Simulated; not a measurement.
Rn, 86 electrons, occupied as [Rn]. Method: non-relativistic Kohn-Sham, XLYP, spin-polarised, spherical densities, point nucleus; relativity is left out, which matters for an element this heavy; computed with a radial shooting solver on a logarithmic mesh with Libxc functionals.

Local quantities along the radius. ELF = 1/(1 + alpha^2) is the electron localisation function; alpha = (tau - tau_W)/tau_unif compares the Pauli kinetic energy density with that of the uniform gas (summed over spins).

```
   r/bohr * ELF (the largest magnitude, 0.999, reaches the edge; | marks zero)
0.0006781 |                                                      *
 0.000919 |                                                      *
 0.001246 |                                                      *
 0.001688 |                                                      *
 0.002288 |                                                      *
   0.0031 |                                                      *
 0.004202 |                                                      *
 0.005695 |                                                      *
 0.007718 |                                                     *
  0.01046 |                                                    *
  0.01418 |                                            *
  0.01921 |                           *
  0.02604 |                 *
  0.03529 |                           *
  0.04782 |                                      *
  0.06481 |                                 *
  0.08784 |                    *
    0.119 |                             *
   0.1613 |                                    *
   0.2187 |                  *
   0.2963 |                             *
   0.4016 |                                       *
   0.5443 |                  *
   0.7377 |                         *
   0.9998 |                                      *
    1.355 |                  *
    1.836 |                       *
    2.489 |                                           *
    3.373 |                                      *
    4.571 |                *
    6.195 | *
    8.396 *
```

On this mesh the ELF has minima near r = 0.026, 0.088, 0.22, 0.63, 1.6 bohr, which separate the shells, and maxima near 0.048 (0.70), 0.16 (0.67), 0.40 (0.72), 1.00 (0.71), 2.9 (0.80).

Run time: the run behind this took 0.32 s of wall time on one thread of Arm Neoverse N1. The host was shared, so the time is rough.
